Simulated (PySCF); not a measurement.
**Spin states and ions at one geometry of [Au(CN)2]−**

PySCF 2.14.0, RKS r2SCAN, Au def2-SVP with ECP60, C def2-SVP, N def2-SVP; non-relativistic Hamiltonian with scalar-relativistic core potentials where named; density fitting; no spin-orbit coupling; singlets restricted, open shells unrestricted. The geometry is relaxed for charge -1, singlet, vacuum:

```xyz
5

Au    0.0000    0.0000    0.0000
C     0.0000    0.0000    1.9963
N     0.0000    0.0000    3.1688
C     0.0000    0.0000   -1.9963
N     0.0000    0.0000   -3.1688
```

Energies count from the relaxed state; an electron taken off or put on is at rest in vacuum. Charges and spins are Mulliken's.

```json
{"state": "charge -1, singlet, vacuum", "energy (eV)": "0.00", "spin squared": "0.00", "charge on Au1 (e)": "-0.14", "spin on Au1 (e)": "0.00", "dipole about the centre of mass (D)": "0.00"}
{"state": "charge -1, triplet, vacuum", "energy (eV)": "5.37", "spin squared": "2.01", "charge on Au1 (e)": "-0.40", "spin on Au1 (e)": "0.90", "dipole about the centre of mass (D)": "0.00"}
```

Task: What does the state charge 0, doublet, vacuum give?

Result: energy (eV) 5.70, spin squared 0.76, charge on Au1 (e) 0.22, spin on Au1 (e) 0.30, dipole about the centre of mass (D) 0.00.

With an electron taken off (doublet) the charges change, summed by element, by Au +0.36 e, C +0.26 e, N +0.38 e. The vertical ionisation energy is 5.70 eV, against −ε(HOMO) = 2.81 eV of the relaxed state. The level lies 2.9 eV too high, as is usual for semilocal functionals and global hybrids, which keep a self-interaction error.

Open shells may have lower solutions than those found. The basis has no diffuse functions, which an anion needs.

No frequency check is given that shows the relaxed geometry to be a minimum.

Run times: 4 timed runs behind this (inputs of 5 atoms) needed 3.8 to 14 s of wall time each, on 2 threads of Arm Neoverse V1. The hosts were shared with other jobs, which can slow a run.
